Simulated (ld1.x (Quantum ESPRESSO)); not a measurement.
**Pseudopotential generation for Tb (Z = 65): ultrasoft, PBEsol, scalar-relativistic.**

terbium, ultrasoft, made with ld1.x (Quantum ESPRESSO) 7.5 (PBEsol, scalar-relativistic). Core [Kr], reference 4d10 4f9 5s2 5p6 5d0 6s2 6p0. Waves: 5s (bound): rcut 1.40, rcutus 1.48 bohr; 6s (bound): rcut 1.40, rcutus 1.48 bohr; 5p (bound): rcut 2.70, rcutus 3.10 bohr; 6p (bound, empty): rcut 2.70, rcutus 3.10 bohr; 4d (bound): rcut 0.90, rcutus 1.25 bohr; 5d (bound, empty): rcut 0.90, rcutus 1.25 bohr; 4f (bound): rcut 0.70, rcutus 0.75 bohr; 4f channel at 0.7 Ry: rcut 0.70, rcutus 0.75 bohr. Local part: all-electron potential smoothed inside 2.15 bohr (lloc = -1). Core correction: none. Augmentation charge: PSQ, radius 0.65 bohr.

All-electron outer shells of the reference configuration (PBEsol, scalar-relativistic, ld1.x):

| shell | level (eV) | outermost node (bohr) | outermost maximum (bohr) |
| --- | --- | --- | --- |
| 4s | -377.19 | 0.28 | 0.50 |
| 4p | -280.06 | 0.28 | 0.53 |
| 4d | -146.80 | 0.26 | 0.55 |
| 5s | -47.52 | 0.64 | 1.18 |
| 5p | -24.85 | 0.69 | 1.35 |
| 6s | -3.72 | 1.60 | 3.49 |
| 4f | -3.07 | – | 0.56 |
| 5d | -1.32 | 0.78 | 2.12 |
| 6p | -1.15 | 1.96 | 4.83 |

What the tests gave:

```json
{
  "Configuration tests": "test run stopped at test 3 of 7 (negative rho)",
  "Lowest eigenvalue of the overlap operator": "-6.21 (s channel); it is negative, so in a basis up to 400 Ry S is not positive definite and the file is unfit for use",
  "Density cutoff estimated by the generator": "1259 Ry"
}
```

The ghost test of this file was not conclusive. Its overlap operator is not positive definite in a basis up to 400 Ry (lowest eigenvalue s -6.21, p -0.88), so the file is unfit for use: the generalised eigenproblem breaks down once the basis is large enough, and its test numbers describe a broken file.

Generation and tests took about 4 s on one core of a shared server CPU.
